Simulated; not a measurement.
Input for the program:
Input:
```yaml
crystal:
  periodic: [false, false, false]
  atoms:
    - {symbol: C, position_ang: [-1.02555045, 0.51141695, 0.04925011]}
    - {symbol: Cl, position_ang: [0.46670147, -0.16319083, -0.01323040]}
    - {symbol: H, position_ang: [-1.78062225, -0.29425759, -0.07058381]}
basis:
  gaussian:
    orbitals: def2-SVP
hamiltonian:
  xc: r2scan
```

Task: What is the computed number of basis functions (R2SCAN/def2-SVP)?

Result: 37

Task: Predict the total energy from R2SCAN/def2-SVP.

Result: -498.526627 Ha
